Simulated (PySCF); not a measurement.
# Working out the ionisation energy of Po

Po [Xe] 4f14 5d10 6s2 6p4 (3P) → Po⁺ [Xe] 4f14 5d10 6s2 6p3 (4S). Computed with PySCF 2.14 in aug-cc-pwCVDZ-PP with ECP60MDF (6s5p4d1f, 48 functions), with a scalar-relativistic core potential. Frozen: nothing. Energies in hartree (1 hartree = 27.21139 eV):

```json
{"part": "UHF", "Po (lower)": "-236.720641", "Po⁺ (upper)": "-236.454651"}
{"part": "MP2 opposite-spin", "Po (lower)": "-0.309048", "Po⁺ (upper)": "-0.295036"}
{"part": "MP2 same-spin", "Po (lower)": "-0.182420", "Po⁺ (upper)": "-0.176648"}
```

Q: What does Hartree-Fock give?

A: (-236.454651) − (-236.720641) = 0.265990 hartree = 7.238 eV.

Q: What do MP2 and SCS-MP2 (6/5 opposite-spin, 1/3 same-spin) give?

A: The opposite-spin parts differ by 0.381 eV and the same-spin parts by 0.157 eV. MP2: 7.238 + (0.381) + (0.157) = 7.776 eV. SCS-MP2: 7.238 + 1.2 × (0.381) + (0.157)/3 = 7.748 eV.

Reference: 8.418 eV (measured; NIST Atomic Spectra Database, ionization energies), between the lowest levels; spin-orbit coupling is absent from the calculation.

A double-zeta basis recovers only part of the correlation energy.

What remains against the reference includes basis incompleteness and correlation beyond second order.
